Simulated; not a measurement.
Kinetic energies: the exact non-interacting value of the Kohn-Sham orbitals and orbital-free approximations, as 100 (|E| - |E exact|)/|E exact|, negative where the magnitude is too small. Species: Ne9+ 1s1; Cn [Rn] 5f14 6d10 7s2; Pb2+ [Hg]; In+ [Kr] 4d10 5s2; Al+ [Ne] 3s2. Calculated with a radial shooting solver on a logarithmic mesh with Libxc functionals: non-relativistic Kohn-Sham, r2SCAN, spin-polarised, spherical densities, point nucleus; meta-GGA in the generalised Kohn-Sham scheme. Every spin shell is full or empty, so the densities are truly spherical. Functionals are evaluated on that one density, not self-consistently.

| functional | Ne9+ | Cn | Pb2+ | In+ | Al+ |
|---|---|---|---|---|---|
| exact (hartree) | 50.0001 | 40936.9 | 19523.1 | 5740.13 | 241.741 |
| Thomas-Fermi | -8.25 | -4.13 | -4.57 | -5.31 | -7.68 |
| TF + vW | +91.75 | +27.48 | +30.56 | +36.55 | +57.14 |
| TF + vW/5 | +11.75 | +2.19 | +2.46 | +3.06 | +5.28 |
| revAPBEK | +3.08 | +0.17 | +0.19 | +0.32 | +0.71 |
| Perdew 92 | +2.89 | -0.61 | -0.66 | -0.65 | -0.46 |
| Thakkar | +2.54 | -0.86 | -0.77 | -0.54 | +0.03 |
| LKT | +62.76 | +14.04 | +15.79 | +19.37 | +33.27 |
| PG1 | +55.46 | +10.91 | +12.30 | +15.23 | +27.14 |
| DePristo-Kress | +3.06 | -0.19 | -0.19 | -0.07 | +0.01 |

Run times: 5 timed runs behind this took 0.04 to 0.34 s of wall time each (median 0.2 s), on one thread (processor not recorded).
